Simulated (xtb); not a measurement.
xtb input (GFN2-xTB):

```bash
xtb mol.xyz --gfn 2 --ohess tight --chrg -1 --uhf 0
```
mol.xyz:
```
11

Si    -2.03733975     0.23201952     0.01767924
C     -0.16276418     0.01957738     0.02327714
C      0.70703949     0.90262609    -0.80029490
C      1.94212129     0.43112507    -0.46669825
O      1.90848265    -0.75821188     0.37359640
C      0.57379914    -0.86779855     0.66130519
H     -2.65625743    -0.78795599     0.90534153
H     -2.47395250     1.56995651     0.54015483
H     -2.68248566     0.10321596    -1.29735956
H      2.90074903     0.60567914    -0.76338032
H      0.33022582    -1.69818980     1.32880488
```

End of the output:

```
   ------------------------------------------------------------------------

         :::::::::::::::::::::::::::::::::::::::::::::::::::::
         ::                  THERMODYNAMIC                  ::
         :::::::::::::::::::::::::::::::::::::::::::::::::::::
         :: total free energy         -16.961586207280 Eh   ::
         ::.................................................::
         :: total energy              -16.997567158739 Eh   ::
         :: zero point energy           0.066549551830 Eh   ::
         :: G(RRHO) w/o ZPVE           -0.030568600370 Eh   ::
         :: G(RRHO) contrib.            0.035980951459 Eh   ::
         :::::::::::::::::::::::::::::::::::::::::::::::::::::

optimized geometry written to: xtbopt.xyz

           -------------------------------------------------
          | TOTAL ENERGY              -16.997567158739 Eh   |
          | TOTAL ENTHALPY            -16.923464079428 Eh   |
          | TOTAL FREE ENERGY         -16.961586207280 Eh   |
          | GRADIENT NORM               0.000166475559 Eh/α |
          | HOMO-LUMO GAP               1.938195919517 eV   |
           -------------------------------------------------

------------------------------------------------------------------------
------------------------------------------------------------------------
 total:
 SCF:
 ANC optimizer:
 analytical hessian:
Note: The following floating-point exceptions are signalling: IEEE_UNDERFLOW_FLAG IEEE_DENORMAL
normal termination of xtb
```
